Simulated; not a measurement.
A nudged elastic band was laid between two geometries of CH$_{6}$F$_{2}$Si$_{2}$ (11 atoms, charge 0, multiplicity 1).

Method: RKS PBE-D4/6-31G* in the program.

```
movable images  : 7
climbing image  : yes
spring          : 5.0 eV/Å²
optimiser       : quadratic models (default)
start path      : through a guess of the saddle point
force threshold : 0.05 eV/Å
iteration limit : 60
end points      : relaxed
```

Image 0:

```xyz
11
Properties=species:S:1:pos:R:3
Si -0.109 -0.573 -0.548
Si 1.191 1.375 -0.421
C -1.159 -0.926 0.957
H -1.834 -0.079 1.173
F -1.079 -0.466 -1.851
F 0.871 -1.845 -0.813
H 0.296 2.572 -0.273
H 2.088 1.313 0.782
H 2.039 1.554 -1.645
H -1.778 -1.827 0.796
H -0.526 -1.097 1.845
```

Image 8:

```xyz
11
Properties=species:S:1:pos:R:3
Si -0.503 -1.164 -0.286
Si 1.167 1.771 -0.257
C -1.543 -1.785 0.911
H 0.461 0.590 0.413
F -0.985 -0.274 -1.546
F 0.947 -1.769 -0.648
H 0.126 2.802 -0.555
H 2.183 2.292 0.709
H 1.821 1.297 -1.513
H -2.528 -1.339 1.066
H -1.145 -2.421 1.704
```

**Question.** What changes between the two ends?

**Answer.** Bonds broken: Si1–Si2, C3–H4. Bonds formed: Si2–H4. CH6F2Si2 becomes CH2F2Si + H4Si.

**Question.** Give the energies along the band, and the barrier.

**Answer.** The forces met the threshold. The highest image is number 6 of 0 to 8, 3.70 eV above the first end and 0.77 eV above the last; the last end lies 2.93 eV above the first. Neighbouring images differ by up to 1.9 eV, so the band resolves the path poorly. A vibrational analysis at the climbing image gives one clearly imaginary mode, 823i cm⁻¹: a first-order saddle point. The orbitals stay closed-shell, which can raise the energy where a bond breaks towards radicals; this wasn't checked here.

```tsv
image	path coordinate (Å)	energy (eV)	Si1–Si2 (Å)	C3–H4 (Å)	Si2–H4 (Å)
0	0.00	0.00	2.35	1.10	3.72
1	0.60	0.02	2.35	1.10	3.57
2	1.19	0.05	2.35	1.10	3.47
3	1.79	0.06	2.34	1.10	3.37
4	2.38	0.44	2.35	1.11	2.83
5	2.98	2.30	2.43	1.41	2.32
6	3.58	3.70	2.64	2.02	1.86
7	4.47	2.99	3.17	2.74	1.55
8	5.35	2.93	3.38	3.15	1.53
```

**Question.** What is the geometry of the highest image?

**Answer.** 
```xyz
11
Properties=species:S:1:pos:R:3
Si -0.260 -0.893 -0.419
Si 0.964 1.443 -0.304
C -1.267 -1.369 0.914
H -0.172 0.306 0.642
F -0.921 -0.422 -1.816
F 1.176 -1.600 -0.634
H 0.023 2.608 -0.298
H 1.956 1.564 0.812
H 1.692 1.391 -1.616
H -2.324 -1.093 0.959
H -0.865 -1.935 1.759
```

The run took 2.8 min on 2 threads of Intel(R) Xeon(R) CPU @ 2.80GHz (Skylake/Cascade Lake) (shared host), peak memory 0.16 GiB.
